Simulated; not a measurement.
Input (B3LYP-D3(BJ)/def2-TZVP):

Input:
```yaml
crystal:
  periodic: [false, false, false]
  atoms:
    - {symbol: C, position_ang: [-1.54587422, 0.98965793, 0.61314908]}
    - {symbol: C, position_ang: [-0.39660260, -0.00416881, 0.44464281]}
    - {symbol: C, position_ang: [-0.90449882, -1.27700068, -0.22808342]}
    - {symbol: C, position_ang: [0.73300083, 0.64014353, -0.36077097]}
    - {symbol: C, position_ang: [2.03718332, -0.16828912, -0.32778931]}
    - {symbol: O, position_ang: [3.05002850, 0.29160486, -1.01549276]}
    - {symbol: H, position_ang: [-1.93845921, 1.28032696, -0.35864490]}
    - {symbol: H, position_ang: [-1.20860810, 1.88516693, 1.12934268]}
    - {symbol: H, position_ang: [-2.35292136, 0.54517380, 1.19079823]}
    - {symbol: H, position_ang: [-0.01437436, -0.26113325, 1.44017733]}
    - {symbol: H, position_ang: [-1.71539223, -1.71408438, 0.34998944]}
    - {symbol: H, position_ang: [-1.27572942, -1.05601892, -1.22650491]}
    - {symbol: H, position_ang: [-0.11467004, -2.02173739, -0.31255477]}
    - {symbol: H, position_ang: [0.42379691, 0.77909888, -1.39880376]}
    - {symbol: H, position_ang: [0.95932614, 1.63011312, 0.04354814]}
    - {symbol: H, position_ang: [2.32963735, -0.40242830, 0.72914391]}
    - {symbol: H, position_ang: [1.80652269, -1.19840923, -0.70789130]}
basis:
  gaussian:
    orbitals: def2-TZVP
hamiltonian:
  xc: b3lyp
  dispersion: d3bj
magnetization: {spin_polarized: true, initial_magnetization: 1}
relax: {f_tol: 0.002, max_steps: 150}
```

Output:

```
Functional definition: B3LYP
integrals: 0.19 GiB planned
1535 factors; their error is unknown
0.35 GiB of the device are held for the grids
1.48 GiB of device memory are held for the factors and their scratch space
mean field: 1.76 GiB planned
mean field evaluation 1: about -7397.9315 eV, gradient 5.7e1 eV
mean field evaluation 2: about -7387.3671 eV, gradient 7.2e1 eV
mean field evaluation 4: about -7412.8559 eV, gradient 4.0e0 eV
mean field evaluation 8: about -7412.9264 eV, gradient 2.0e-1 eV
mean field evaluation 16: about -7412.8932 eV, gradient 2.9e-2 eV
mean field evaluation 32: about -7412.8932 eV, gradient 8.4e-5 eV
mean field -7412.89318538 eV, -272.4187999234 hartree, gradient 1.4e-6 eV, S^2 0.754444; 2 other end points of the search recorded, 0 dependent functions left out
the calculation of the forces begins
reference -7412.89349719 eV, -272.4188113822 hartree; 25, 24 occupied and 227, 228 virtual orbitals, 1535 factors
relax step   1: F+E_penalty+E_count = -7413.49091303 eV  Δ(F+E_penalty+E_count) = +0.000e0 eV  max|allowed force component| = 1.448e0 eV/Å  Δτ_max = 0.0000 Å  (127 SCF iters, accepted)
these checks for a lower state are left out or cut short: starts, cluster_reference, orbital_swaps, neighbouring_geometries, increment
integrals: 0.19 GiB planned
1535 factors; their error is unknown
0.34 GiB of the device are held for the grids
1.48 GiB of device memory are held for the factors and their scratch space
mean field: 1.75 GiB planned
mean field -7412.94005928 eV, -272.4205225071 hartree, gradient 1.4e-5 eV, S^2 0.754218; 0 other end points of the search recorded, 0 dependent functions left out
the calculation of the forces begins
reference -7412.94037239 eV, -272.4205340137 hartree; 25, 24 occupied and 227, 228 virtual orbitals, 1535 factors
relax step   2: F+E_penalty+E_count = -7413.53347935 eV  Δ(F+E_penalty+E_count) = -4.257e-2 eV  max|allowed force component| = 9.306e-1 eV/Å  Δτ_max = 0.0465 Å  (55 SCF iters, accepted)
these checks for a lower state are left out or cut short: starts, cluster_reference, orbital_swaps, neighbouring_geometries, increment
integrals: 0.19 GiB planned
1535 factors; their error is unknown
0.35 GiB of the device are held for the grids
1.48 GiB of device memory are held for the factors and their scratch space
mean field: 1.75 GiB planned
mean field evaluation 64: about -7412.9748 eV, gradient 2.1e0 eV
mean field -7412.96241118 eV, -272.4213439245 hartree, gradient 4.7e-6 eV, S^2 0.753916; 0 other end points of the search recorded, 0 dependent functions left out
the calculation of the forces begins
reference -7412.96272469 eV, -272.4213554458 hartree; 25, 24 occupied and 227, 228 virtual orbitals, 1535 factors
relax step   3: F+E_penalty+E_count = -7413.55473176 eV  Δ(F+E_penalty+E_count) = -2.125e-2 eV  max|allowed force component| = 1.673e-1 eV/Å  Δτ_max = 0.0415 Å  (56 SCF iters, accepted)
these checks for a lower state are left out or cut short: starts, cluster_reference, orbital_swaps, neighbouring_geometries, increment
integrals: 0.19 GiB planned
1535 factors; their error is unknown
0.35 GiB of the device are held for the grids
1.48 GiB of device memory are held for the factors and their scratch space
mean field: 1.75 GiB planned
mean field -7412.96295430 eV, -272.4213638838 hartree, gradient 2.5e-6 eV, S^2 0.753864; 0 other end points of the search recorded, 0 dependent functions left out
the calculation of the forces begins
reference -7412.96326799 eV, -272.4213754116 hartree; 25, 24 occupied and 227, 228 virtual orbitals, 1535 factors
relax step   4: F+E_penalty+E_count = -7413.55587295 eV  Δ(F+E_penalty+E_count) = -1.141e-3 eV  max|allowed force component| = 1.565e-1 eV/Å  Δτ_max = 0.0544 Å  (56 SCF iters, accepted)
these checks for a lower state are left out or cut short: starts, cluster_reference, orbital_swaps, neighbouring_geometries, increment
integrals: 0.19 GiB planned
1535 factors; their error is unknown
0.35 GiB of the device are held for the grids
1.48 GiB of device memory are held for the factors and their scratch space
mean field: 1.75 GiB planned
mean field evaluation 96: about -7412.9637 eV, gradient 1.5e-3 eV
mean field -7412.96368847 eV, -272.4213908640 hartree, gradient 1.1e-5 eV, S^2 0.753798; 0 other end points of the search recorded, 0 dependent functions left out
the calculation of the forces begins
reference -7412.96400183 eV, -272.4214023799 hartree; 25, 24 occupied and 227, 228 virtual orbitals, 1535 factors
relax step   5: F+E_penalty+E_count = -7413.55677578 eV  Δ(F+E_penalty+E_count) = -9.028e-4 eV  max|allowed force component| = 6.927e-2 eV/Å  Δτ_max = 0.0310 Å  (55 SCF iters, accepted)
these checks for a lower state are left out or cut short: starts, cluster_reference, orbital_swaps, neighbouring_geometries, increment
integrals: 0.19 GiB planned
1535 factors; their error is unknown
0.35 GiB of the device are held for the grids
1.48 GiB of device memory are held for the factors and their scratch space
mean field: 1.75 GiB planned
mean field -7412.96480249 eV, -272.4214318036 hartree, gradient 4.9e-6 eV, S^2 0.753803; 0 other end points of the search recorded, 0 dependent functions left out
the calculation of the forces begins
reference -7412.96511581 eV, -272.4214433176 hartree; 25, 24 occupied and 227, 228 virtual orbitals, 1535 factors
relax step   6: F+E_penalty+E_count = -7413.55815258 eV  Δ(F+E_penalty+E_count) = -1.377e-3 eV  max|allowed force component| = 5.105e-2 eV/Å  Δτ_max = 0.0218 Å  (57 SCF iters, accepted)
these checks for a lower state are left out or cut short: starts, cluster_reference, orbital_swaps, neighbouring_geometries, increment
integrals: 0.19 GiB planned
1535 factors; their error is unknown
0.35 GiB of the device are held for the grids
1.48 GiB of device memory are held for the factors and their scratch space
mean field: 1.75 GiB planned
mean field evaluation 128: about -7412.9650 eV, gradient 1.9e-5 eV
mean field -7412.96497115 eV, -272.4214380015 hartree, gradient 3.9e-6 eV, S^2 0.753806; 0 other end points of the search recorded, 0 dependent functions left out
the calculation of the forces begins
reference -7412.96528447 eV, -272.4214495158 hartree; 25, 24 occupied and 227, 228 virtual orbitals, 1535 factors
relax step   7: F+E_penalty+E_count = -7413.55846024 eV  Δ(F+E_penalty+E_count) = -3.077e-4 eV  max|allowed force component| = 3.878e-2 eV/Å  Δτ_max = 0.0159 Å  (57 SCF iters, accepted)
these checks for a lower state are left out or cut short: starts, cluster_reference, orbital_swaps, neighbouring_geometries, increment
integrals: 0.19 GiB planned
1535 factors; their error is unknown
0.35 GiB of the device are held for the grids
1.48 GiB of device memory are held for the factors and their scratch space
mean field: 1.76 GiB planned
mean field -7412.96488647 eV, -272.4214348899 hartree, gradient 3.5e-6 eV, S^2 0.753810; 0 other end points of the search recorded, 0 dependent functions left out
the calculation of the forces begins
reference -7412.96519964 eV, -272.4214463983 hartree; 25, 24 occupied and 227, 228 virtual orbitals, 1535 factors
relax step   8: F+E_penalty+E_count = -7413.55872663 eV  Δ(F+E_penalty+E_count) = -2.664e-4 eV  max|allowed force component| = 2.028e-2 eV/Å  Δτ_max = 0.0357 Å  (57 SCF iters, accepted)
these checks for a lower state are left out or cut short: starts, cluster_reference, orbital_swaps, neighbouring_geometries, increment
integrals: 0.19 GiB planned
1535 factors; their error is unknown
0.35 GiB of the device are held for the grids
1.48 GiB of device memory are held for the factors and their scratch space
mean field: 1.76 GiB planned
mean field -7412.96483558 eV, -272.4214330197 hartree, gradient 4.0e-6 eV, S^2 0.753808; 0 other end points of the search recorded, 0 dependent functions left out
the calculation of the forces begins
reference -7412.96514866 eV, -272.4214445248 hartree; 25, 24 occupied and 227, 228 virtual orbitals, 1535 factors
relax step   9: F+E_penalty+E_count = -7413.55877376 eV  Δ(F+E_penalty+E_count) = -4.713e-5 eV  max|allowed force component| = 1.115e-2 eV/Å  Δτ_max = 0.0087 Å  (58 SCF iters, accepted)
these checks for a lower state are left out or cut short: starts, cluster_reference, orbital_swaps, neighbouring_geometries, increment
integrals: 0.19 GiB planned
1535 factors; their error is unknown
0.35 GiB of the device are held for the grids
1.48 GiB of device memory are held for the factors and their scratch space
mean field: 1.76 GiB planned
mean field evaluation 160: about -7412.9990 eV, gradient 5.0e-1 eV
mean field -7412.96479075 eV, -272.4214313719 hartree, gradient 2.1e-6 eV, S^2 0.753807; 0 other end points of the search recorded, 0 dependent functions left out
the calculation of the forces begins
reference -7412.96510379 eV, -272.4214428759 hartree; 25, 24 occupied and 227, 228 virtual orbitals, 1535 factors
relax step  10: F+E_penalty+E_count = -7413.55878991 eV  Δ(F+E_penalty+E_count) = -1.615e-5 eV  max|allowed force component| = 6.901e-3 eV/Å  Δτ_max = 0.0042 Å  (60 SCF iters, accepted)
these checks for a lower state are left out or cut short: starts, cluster_reference, orbital_swaps, neighbouring_geometries, increment
integrals: 0.19 GiB planned
1535 factors; their error is unknown
0.35 GiB of the device are held for the grids
1.48 GiB of device memory are held for the factors and their scratch space
mean field: 1.76 GiB planned
mean field -7412.96482344 eV, -272.4214325733 hartree, gradient 5.2e-6 eV, S^2 0.753807; 0 other end points of the search recorded, 0 dependent functions left out
the calculation of the forces begins
reference -7412.96513649 eV, -272.4214440776 hartree; 25, 24 occupied and 227, 228 virtual orbitals, 1535 factors
relax step  11: F+E_penalty+E_count = -7413.55879187 eV  Δ(F+E_penalty+E_count) = -1.957e-6 eV  max|allowed force component| = 3.215e-3 eV/Å  Δτ_max = 0.0007 Å  (60 SCF iters, accepted)
these checks for a lower state are left out or cut short: starts, cluster_reference, orbital_swaps, neighbouring_geometries, increment
integrals: 0.19 GiB planned
1535 factors; their error is unknown
0.35 GiB of the device are held for the grids
1.48 GiB of device memory are held for the factors and their scratch space
mean field: 1.76 GiB planned
mean field evaluation 192: about -7412.9648 eV, gradient 2.2e-5 eV
mean field -7412.96481486 eV, -272.4214322579 hartree, gradient 3.7e-6 eV, S^2 0.753807; 0 other end points of the search recorded, 0 dependent functions left out
the calculation of the forces begins
reference -7412.96512790 eV, -272.4214437620 hartree; 25, 24 occupied and 227, 228 virtual orbitals, 1535 factors
relax step  12: F+E_penalty+E_count = -7413.55879231 eV  Δ(F+E_penalty+E_count) = -4.392e-7 eV  max|allowed force component| = 5.305e-4 eV/Å  Δτ_max = 0.0002 Å  (58 SCF iters, accepted)
integrals: 0.19 GiB planned
1535 factors; their error is unknown
0.35 GiB of the device are held for the grids
1.48 GiB of device memory are held for the factors and their scratch space
mean field: 1.76 GiB planned
mean field evaluation 224: about -7412.9997 eV, gradient 8.4e-2 eV
mean field -7412.96481486 eV, -272.4214322579 hartree, gradient 4.4e-6 eV, S^2 0.753807; 3 other end points of the search recorded, 0 dependent functions left out
the calculation of the forces begins
reference -7412.96512790 eV, -272.4214437620 hartree; 25, 24 occupied and 227, 228 virtual orbitals, 1535 factors
Total energy: -7413.55910535 eV, -272.4432720307 hartree
Atom 0 at    -1.565040     1.002168     0.590454 Å, force    -0.000024    -0.000071     0.000153 eV/Å
Atom 1 at    -0.409518     0.009814     0.455295 Å, force    -0.000101     0.000128    -0.000301 eV/Å
Atom 2 at    -0.890391    -1.294087    -0.184431 Å, force     0.000123    -0.000157     0.000073 eV/Å
Atom 3 at     0.747950     0.643359    -0.324105 Å, force     0.000149    -0.000064     0.000191 eV/Å
Atom 4 at     2.019921    -0.204144    -0.346108 Å, force    -0.000435     0.000416     0.000318 eV/Å
Atom 5 at     3.076725     0.355014    -0.997380 Å, force     0.000505     0.000408    -0.000530 eV/Å
Atom 6 at    -1.962732     1.267889    -0.392720 Å, force     0.000001    -0.000042    -0.000022 eV/Å
Atom 7 at    -1.242142     1.923319     1.079354 Å, force     0.000037    -0.000000    -0.000032 eV/Å
Atom 8 at    -2.382587     0.577636     1.176417 Å, force    -0.000004     0.000019    -0.000012 eV/Å
Atom 9 at    -0.047156    -0.221677     1.464635 Å, force    -0.000049     0.000026     0.000014 eV/Å
Atom 10 at    -1.729597    -1.714488     0.372881 Å, force    -0.000005     0.000052     0.000017 eV/Å
Atom 11 at    -1.226509    -1.118422    -1.210182 Å, force     0.000034     0.000012     0.000015 eV/Å
Atom 12 at    -0.107590    -2.054117    -0.214838 Å, force    -0.000099     0.000036    -0.000028 eV/Å
Atom 13 at     0.439871     0.845222    -1.354360 Å, force     0.000036    -0.000038     0.000170 eV/Å
Atom 14 at     1.001438     1.608192     0.123520 Å, force     0.000096     0.000019    -0.000023 eV/Å
Atom 15 at     2.307873    -0.538603     0.666877 Å, force    -0.000433    -0.000321    -0.000228 eV/Å
Atom 16 at     1.841850    -1.149057    -0.901052 Å, force     0.000169    -0.000422     0.000225 eV/Å
Dipole moment:    -0.394301    -0.177636     0.207259 e Å
```
